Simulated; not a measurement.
Values are calculated unless marked as measured or tabulated.
The livermorium anion Lv- inside a hard spherical wall (all orbitals vanish at R), configuration held at [Rn] 5f14 6d10 7s2 7p5 and not refilled when levels cross. Level of theory: scalar-relativistic Kohn-Sham, PBE, spin-unpolarised, spherical densities, finite nucleus; Fermi nuclear charge, rms radius 6.12 fm (estimated from 0.836 A^(1/3) + 0.57 fm) (a radial shooting solver on a logarithmic mesh with Libxc functionals). Eigenvalues in eV, with the zero of energy where the potential of the charges vanishes at infinity; a dash marks a level that is unbound or too diffuse for the functional's potential to be trusted. A positive occupied level is held by the wall or, in an anion where self-interaction has pushed it up, behind a barrier. The pressure on the wall is -dE/dV.

R (bohr)  E (hartree)  kinetic (hartree)    e(6p)    e(6d)    e(7s)   e(7p)  e(7d, empty)  e(6f, empty)  pressure (GPa)
20        -51645.2564          70715.108  -88.047  -20.067  -15.219   0.435         2.753         3.257        < 0.0001
15        -51645.2562          70715.109  -88.018  -20.038  -15.190   0.459         3.753         4.729         0.00112
8         -51645.2328          70715.233  -86.922  -18.955  -14.168   1.339         7.933        11.332           0.712
6         -51645.1177          70715.747  -84.475  -16.570  -12.011   3.465        12.865        17.011            8.59
5         -51644.8774          70716.755  -81.533  -13.759   -9.536   6.425        18.851        22.212            37.7
3.5       -51642.8764          70725.272  -69.559   -2.779    0.934  21.920        46.574        39.966             656
3         -51640.0797          70737.096  -59.325    6.639   11.458  38.240        72.591        54.162            2250
2.5       -51632.4570          70767.889  -40.434   25.392   35.663  75.183        125.69        81.602            9370
2         -51608.0933          70858.448   -2.355   69.146   102.35  170.96        248.42        143.96           50400
1.5       -51510.4182          71188.852   102.74   203.61   330.77  464.73        590.10        322.15          404000

Cost: 10 timed runs behind this took 0.19 to 0.26 s of wall time each (median 0.21 s), on one thread (processor not recorded).
